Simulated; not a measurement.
Start from `C1N[SiH2]1` and change one atom or group to get `Cl[SiH]1CN1`.

PBE0-D4/def2-TZVP geometries, multiplicity 1.

```
                                          property  `C1N[SiH2]1`
                 LUMO energy (PBE/def2-TZVPP) / eV         -0.94
             HOMO–LUMO gap (B3LYP/def2-TZVPP) / eV          6.20
               LUMO energy (B3LYP/def2-TZVPP) / eV         -0.35
                 HOMO energy (PBE/def2-TZVPP) / eV         -5.53
size of the dipole moment (ωB97M-V/def2-TZVPP) / D          1.26
                LUMO energy (PBE0/def2-TZVPP) / eV         -0.11
```

(1) Give the same properties after the change, and the shifts. (Estimate.)

## Answers

(1) The program gave:
```tsv
property	`Cl[SiH]1CN1`	shift
LUMO energy (PBE/def2-TZVPP) / eV	-0.76	0.18
HOMO–LUMO gap (B3LYP/def2-TZVPP) / eV	6.69	0.49
LUMO energy (B3LYP/def2-TZVPP) / eV	-0.14	0.21
HOMO energy (PBE/def2-TZVPP) / eV	-5.77	-0.24
size of the dipole moment (ωB97M-V/def2-TZVPP) / D	0.45	-0.81
LUMO energy (PBE0/def2-TZVPP) / eV	0.08	0.19
```

With PBE0 the HOMO falls by 0.28 eV and the LUMO rises by 0.19 eV, so the gap widens by about 0.47 eV. PBE moves the HOMO by -0.24 eV and ωB97M-V by -0.29 eV. Dipoles are sizes alone; their direction can turn.

B3LYP here is the variant with VWN-RPA as its local correlation; programs differ in this.

Positive LUMOs are unbound, so they and the gaps depend on the basis.

Wall-clock times of runs on species here (8 atoms): PBE0-D4/def2-TZVPP single point (2 runs), 2.4 to 3.6 s each; B97M-V/def2-TZVPP single point (2 runs), 8 s each; PBE0-D4/def2-TZVP relaxation (2 runs), 21 to 37 s each; PBE0-D4/def2-TZVP vibrational analysis (2 runs), 72 s to 2.3 min each. They ran on 2 threads of Arm Neoverse V1 or Intel Xeon Platinum 8259CL. The hosts were shared, so the times are rough. The program was a development build.
